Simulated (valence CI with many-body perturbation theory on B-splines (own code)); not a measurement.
Cf65+: E2, M1 decay

Level of theory: valence CI with perturbative core correlation (CI+MBPT): five valence electrons over a frozen Dirac-Fock core [Ar] 3d10, a basis of 11 s, 11 p, 10 d, 8 f, 5 g, 2 h functions for each j, with the one-electron correlation potential Σ1 (screened to all orders), the two-electron term Σ2, the three-electron term Σ3, Breit, model QED; selected single and double excitations, second order for the rest, scaled by the run's own slope (own B-spline code, finite nucleus).

No measured spectrum was set against this ion. As an estimate, large intervals hold to a few tenths of a per cent, small ones and those within an open d or f shell to about a per cent. Among the levels kept, up to 2100 cm⁻¹ of a level comes from second order outside the variational space, and about a tenth of that is noise between levels of different J, which matters for small intervals.

Lines 1 to 23 of 23 in falling wavelength, among levels below 1373.7 eV, chosen from the decays that carry over 1 % of a level's rate. Wavelengths and rates use the calculated energies. Electric multipoles are in the length gauge, E1 and E2 with the static RPA response of the core. S is in atomic units (e²a₀⁴ for E2 and M2, e²a₀⁶ for E3), for M1 in squared Bohr magnetons. Weak lines are less certain than strong ones. Lines between different terms over intervals too small for the method are left out, as are lines whose strength nearly cancels.

Levels are named by their leading jj configuration (3d3/2^4 stands for four electrons in 3d with j = 3/2), which in mixed levels can hold well under half, so a name can repeat and another be missing. Letters in brackets count levels of one name in rising energy.

| λ vac (nm) | Upper | Lower | Type | A (s⁻¹) | S (a.u.) |
| --- | --- | --- | --- | --- | --- |
| 14.12 | (4s^2 4p1/2 4p3/2 4d5/2) J=9/2 | (4s^2 4p1/2 4p3/2 4d3/2) J=7/2 | M1 | 3.91e+06 | 4.09e+00 |
| 3.006 | (4s^2 4p3/2^2 4d5/2) J=9/2 | (4s^2 4p1/2 4p3/2 4d5/2) J=7/2 [b] | M1 | 2.03e+08 | 2.04e+00 |
| 2.980 | (4s^2 4p1/2 4p3/2 4d5/2) J=7/2 [a] | (4s^2 4p1/2^2 4d5/2) J=5/2 | M1 | 4.08e+08 | 3.20e+00 |
| 2.917 | (4s^2 4p1/2 4p3/2 4d5/2) J=9/2 | (4s^2 4p1/2^2 4d5/2) J=5/2 | E2 | 5.02e+07 | 9.47e-03 |
| 2.900 | (4s^2 4p3/2^2 4d5/2) J=7/2 | (4s^2 4p1/2 4p3/2 4d5/2) J=5/2 [a] | M1 | 3.37e+08 | 2.44e+00 |
| 2.894 | (4s^2 4p3/2^2 4d5/2) J=5/2 [a] | (4s^2 4p1/2 4p3/2 4d5/2) J=3/2 [b] | M1 | 2.56e+08 | 1.38e+00 |
| 2.890 | (4s^2 4p1/2 4p3/2 4d3/2) J=1/2 [a] | (4s^2 4p1/2^2 4d3/2) J=3/2 | M1 | 4.46e+08 | 7.98e-01 |
| 2.887 | (4s^2 4p1/2 4p3/2^2) J=3/2 | (4s^2 4p1/2^2 4p3/2) J=3/2 | M1 | 7.04e+08 | 2.51e+00 |
| 2.887 | (4s^2 4p1/2 4p3/2^2) J=3/2 | (4s^2 4p1/2^2 4p3/2) J=3/2 | E2 | 2.80e+07 | 2.01e-03 |
| 2.878 | (4s^2 4p3/2^3) J=3/2 | (4s^2 4p1/2 4p3/2^2) J=1/2 | M1 | 1.76e+08 | 6.20e-01 |
| 2.861 | (4s^2 4p3/2^2 4d5/2) J=9/2 | (4s^2 4p1/2 4p3/2 4d5/2) J=9/2 | M1 | 2.94e+08 | 2.56e+00 |
| 2.836 | (4s^2 4p1/2 4p3/2^2) J=5/2 | (4s^2 4p1/2^2 4p3/2) J=3/2 | M1 | 1.19e+08 | 6.03e-01 |
| 2.836 | (4s^2 4p1/2 4p3/2^2) J=5/2 | (4s^2 4p1/2^2 4p3/2) J=3/2 | E2 | 1.02e+08 | 1.00e-02 |
| 2.810 | (4s^2 4p3/2^3) J=3/2 | (4s^2 4p1/2 4p3/2^2) J=5/2 | M1 | 1.87e+08 | 6.16e-01 |
| 2.810 | (4s^2 4p3/2^3) J=3/2 | (4s^2 4p1/2 4p3/2^2) J=5/2 | E2 | 1.64e+08 | 1.03e-02 |
| 2.803 | (4s^2 4p3/2^2 4d5/2) J=9/2 | (4s^2 4p1/2 4p3/2 4d5/2) J=7/2 [a] | M1 | 2.27e+08 | 1.85e+00 |
| 2.770 | (4s^2 4p1/2 4p3/2^2) J=1/2 | (4s^2 4p1/2^2 4p3/2) J=3/2 | M1 | 3.81e+08 | 6.01e-01 |
| 2.770 | (4s^2 4p1/2 4p3/2^2) J=1/2 | (4s^2 4p1/2^2 4p3/2) J=3/2 | E2 | 8.12e+07 | 2.37e-03 |
| 2.762 | (4s^2 4p3/2^3) J=3/2 | (4s^2 4p1/2 4p3/2^2) J=3/2 | M1 | 7.59e+08 | 2.37e+00 |
| 2.736 | (4s^2 4p3/2^2 4d5/2) J=5/2 [a] | (4s^2 4p1/2 4p3/2 4d5/2) J=9/2 | E2 | 8.05e+07 | 6.62e-03 |
| 2.683 | (4s^2 4p3/2^2 4d5/2) J=5/2 [a] | (4s^2 4p1/2 4p3/2 4d5/2) J=7/2 [a] | M1 | 4.07e+08 | 1.75e+00 |
| 1.466 | (4s 4p1/2^2 4p3/2 4d3/2) J=7/2 | (4s^2 4p1/2^2 4p3/2) J=3/2 | E2 | 1.42e+09 | 6.87e-03 |
| 1.462 | (4s 4p1/2^2 4d3/2^2) J=5/2 | (4s^2 4p1/2^2 4d3/2) J=3/2 | E2 | 2.68e+09 | 9.59e-03 |

Cost: a run of the calculation behind this took 4.5 min of wall time on one thread of Arm Neoverse V2. The host was shared with other jobs, which can slow a run.
